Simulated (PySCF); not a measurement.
One of the candidates below gave these computed data.

All candidates are C4H8SSi2.

* NMR, other nuclei: isotropic shieldings of nuclei other than C and H, by class: 437 (1 Si), 444 (1 Si), -413 (1 S) ppm [GIAO PBE0/pcSseg-1]
* UV, strongest line: among the 8 lowest singlet transitions: S2 at 4.59 eV (270 nm, f = 0.399) [TDDFT CAM-B3LYP/def2-SVPD]
* Polarisability: 126.3 au [CAM-B3LYP/def2-SVPD]
* Triplet: lowest triplet excitation (Tamm–Dancoff): 1.94 eV [TDA CAM-B3LYP/def2-SVPD]
* 13C NMR: chemical shifts (computed TMS as zero) by class: 251.7 (1 C), 202.4 (1 C), 176.2 (1 C), 58.2 (1 C) ppm [GIAO PBE0/pcSseg-1]
* 1H NMR: chemical shifts (computed TMS as zero) by class: 4.51 (3 H), 4.08 (3 H), 3.57 (2 H) ppm [GIAO PBE0/pcSseg-1]
* Rotational structure: rotational constants A, B, C: 2.001, 0.965, 0.664 GHz [GFN2-xTB]

The electronic properties come from PySCF, for the isolated species, density fitting. Levels stand in brackets. Isolated species at its GFN2-xTB geometry, gas phase. GFN2-xTB frequencies show an imaginary mode (35i cm⁻¹), so this geometry is no minimum at that level. NMR values are class means; diastereotopic atoms form classes of their own.

Question: Which candidate is it?
A. `C1=C[SiH2]SC=C[SiH2]1`
B. `[SiH3]C1=C([SiH3])C(=S)C1`
C. `C#C[SiH2]/C=C\S[SiH3]`

Answer: B. It is `[SiH3]C1=C([SiH3])C(=S)C1`. Numbering: `[SiH3:1][C:2]1=[C:3]([SiH3:4])[C:5](=[S:6])[CH2:7]1`. Its formula, C4H8SSi2, gives 3 degrees of unsaturation: 1 ring and 2 π bonds in the structure found. 4 carbons fall into 4 classes; from least to most shielded: thiocarbonyl carbon [C5] (251.7 ppm), fully substituted alkene carbon [C2] (202.4 ppm), fully substituted alkene carbon [C3] (176.2 ppm), allylic carbon [C7] (58.2 ppm). Hydrogen classes from least to most shielded: 3 H on an SiH3 silicon, Si1 (4.51 ppm), 3 H on an SiH3 silicon, Si4 (4.08 ppm), 2 H on an allylic carbon, C7 (3.57 ppm). The other shieldings belong to: 437 ppm, SiH3 silicon [Si1]; 444 ppm, SiH3 silicon [Si4]; -413 ppm, thiocarbonyl sulfur [S6]. The optimised geometry has point group Cs and is an asymmetric top.

The others, at the same levels:
- `C#C[SiH2]/C=C\S[SiH3]` fails: its computed 13C shifts are 151.0 (1 C), 129.1 (1 C), 103.3 (1 C), 87.0 (1 C) ppm, 1H shifts are 6.74 (1 H), 6.26 (1 H), 4.84 (2 H), 4.70 (3 H), 1.85 (1 H) ppm and lowest triplet excitation (Tamm–Dancoff) is 3.71 eV (against 1.94 eV).
- `C1=C[SiH2]SC=C[SiH2]1` fails: its computed 13C shifts are 155.8 (1 C), 152.1 (1 C), 151.7 (1 C), 145.6 (1 C) ppm, 1H shifts are 7.45 (1 H), 7.25 (1 H), 7.01 (1 H), 6.76 (1 H), 4.98 (2 H), 4.83 (2 H) ppm and lowest triplet excitation (Tamm–Dancoff) is 3.86 eV (against 1.94 eV).

Each candidate is one conformer, not necessarily the lowest. Dipoles, sizes and rotational constants follow the conformer. The torsions of the flexible species, by atom-mapped SMILES:
- `[CH:1]#[C:2][SiH2:3]/[CH:4]=[CH:5]\[S:6][SiH3:7]`: C2–Si3–C4–C5 180°, C4–C5–S6–Si7 180°

Wall times with 15 atoms in the input: PBE0/pcSseg-1 NMR shielding (3 runs), 61 s to 1.8 min each; TDDFT CAM-B3LYP/def2-SVPD (3 runs), 91 s to 1.8 min each. They ran on one thread of Arm Neoverse V1 or Intel Xeon at 2.5 GHz. This isn't a like-for-like benchmark. The hosts were shared with other jobs, which can slow a run.
